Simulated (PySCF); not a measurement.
Dipole moment and polarisability of `CC#C[SiH2][GeH3]`

Species: C3H8GeSi.
Cartesian coordinates in Å at the PBE0-D3(BJ)/def2-SVP level; atoms count from 1:
```xyz
13
C3H8GeSi angstrom
C      2.9337    0.7567   -0.2356
C      1.7055    0.0690    0.1139
C      0.6714   -0.5056    0.4107
Si    -0.9074   -1.3209    0.8265
Ge    -2.7102   -0.0060   -0.0101
H      3.4766    1.0765    0.6674
H      2.7255    1.6527   -0.8413
H      3.6011    0.1023   -0.8177
H     -0.9527   -2.6886    0.2256
H     -1.0373   -1.4574    2.3097
H     -4.0669   -0.6561    0.3258
H     -2.6788    1.4001    0.6171
H     -2.6093    0.1419   -1.5394
```

Level: wB97X-D/def2-SVPD (PySCF), static field, nuclei fixed, core orbitals frozen in the response. The polarisability tensor in these axes (au):

```
x   130.46   8.97  -3.20
y     8.97  90.49  -6.93
z    -3.20  -6.93  81.89
```

Question: What are the eigenvalues, a third of the trace, and Δα (Δα² = ½Σ(αi − αj)² over the three pairs)?

Answer: Principal values 77.98, 92.06 and 132.80 au; mean 100.95 au = 14.96 Å³ = 16.64 × 10⁻⁴⁰ C²·m²/J; Δα = 49.31 au (49 % of the mean).

Question: What is the dipole moment, and where does it point?

Answer: (1.52, 0.68, -0.34) D, 1.70 D in size, pointing from the negative to the positive side. Measured along this direction, the outermost atoms are H11 at the negative end and H8 and H6 at the positive end.

Question: What molar refraction does this α imply?

Answer: Lorentz–Lorenz: R = (4π/3)N_A α = 2.5225 cm³/(mol·Å³) × 14.96 Å³ = 37.7 cm³/mol, in the limit of long wavelengths.

Question: Sum over states: ᾱ = Σ f/ω², ω in Eh. What share falls to these 10 lowest TDDFT singlets (eV, f)? 5.81, 0.0007; 6.05, 0.0320; 6.07, 0.0005; 6.99, 0.0159; 7.22, 0.3215; 7.33, 0.0012; 7.44, 0.0636; 7.47, 0.3874; 7.89, 0.1380; 7.94, 0.0013.

Answer: They add up to 13.14 au, 13.0 % of the 100.95 au; the largest single term is 5.14 au, from the state at 7.47 eV. Terms in order: 0.01, 0.65, 0.01, 0.24, 4.56, 0.02, 0.85, 5.14, 1.64, 0.02 au. Higher excitations give the rest. The strengths listed sum to 0.962.

Question: Rayleigh depolarisation ratio (linearly polarised light, static tensor)?

Answer: ρ = 3Δα²/(45ᾱ² + 4Δα²) = 7295.0/(458576 + 9726.7) = 0.0156.

Isolated species at its PBE0-D3(BJ)/def2-SVP geometry, gas phase. The calculation is non-relativistic, for germanium too.

These values come from a run that also computed excited states and ΔSCF ions. Hardware: Arm Neoverse V1, one thread, shared host with 32 logical CPUs at a one-minute load of 10. Cost: 70 s wall, 0.98 GiB resident at most.

wB97X-D is run here without its empirical dispersion term; that term would change no orbital, density or response property at a fixed geometry.
